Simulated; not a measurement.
Reactions of C8H18O, SMILES `CCCCCCCCO`.

Computed with an electronic-structure code on PBE0-D4/def2-TZVP structures; ΔE is electronic, products minus reactants. CCSD(T)/CBS adds triple-zeta CCSD(T) − MP2 to the extrapolated MP2 energy (def2 sets, frozen cores). This one scheme is used for every species. DFT in def2-TZVPP. def2 core potentials past Kr. For Br, Te outer-core shells are correlated without core-valence functions, which leaves a few kJ/mol of doubt a bond. Scalar relativity is left out up to krypton. Each species was taken in one conformer, which may not be the lowest.

| reaction | ωB97M-V (kJ/mol) | MP2/CBS(def2) (kJ/mol) | CCSD(T)/CBS(def2) (kJ/mol) |
| --- | --- | --- | --- |
| `CCCCCCCCO` + NH₃ → `CCCCN` + `CCCCO` | 32 | 39 | 36 |
| `CCCCCCCCO` + H₂ → `CCCCCC` + ethanol | -60 | -55 | -58 |
| `CCCCCCCCO` + `CCCCC` → `CCCCCCCCCCO` + propane | 0 | -1 | 0 |
| `CCCCCCCCO` + HCl → `CCCCCl` + `CCCCO` | 11 | 13 | 13 |
| `CCCCCCCCO` + H₂Te → `OC[TeH]` + `CCCCCCC` | 5 | -7 | -1 |
| `CCCCCCCCO` + `BN[SiH2]C` → `BN(C)[SiH2]C` + `CCCCCCCO` | 34 | 34 | 34 |
| `CCCCCCCCO` + HCl → `CCCCCCCCCl` + H₂O | -29 | -43 | -36 |
| `CCCCCCCCO` + H₂ → `CCCCO` + `CCCC` | -64 | -58 | -62 |
| `CCCCCCCCO` + HBr → `CCCCCCCBr` + CH₃OH | 18 | 11 | 15 |
| `CCCCCCCCO` + HCl → `OCCCCl` + `CCCCC` | 15 | 17 | 17 |

Largest T1 diagnostic: 0.012, for `BN(C)[SiH2]C`.

Wall-clock times of runs on species here (2 to 33 atoms): PBE0-D4/def2-TZVPP single point (25 runs), 0.05 to 12 s each on 2 to 10 threads, plus one NVIDIA H100 GPU for 8 of the runs; PBE0-D4/def2-TZVP vibrational analysis (15 runs), 0.15 s to 3.8 min each on 2 to 4 threads. They ran on various AMD EPYC, Arm Neoverse and Intel Xeon processors (where recorded). Some hosts and some GPUs were shared, and the program was a development build.
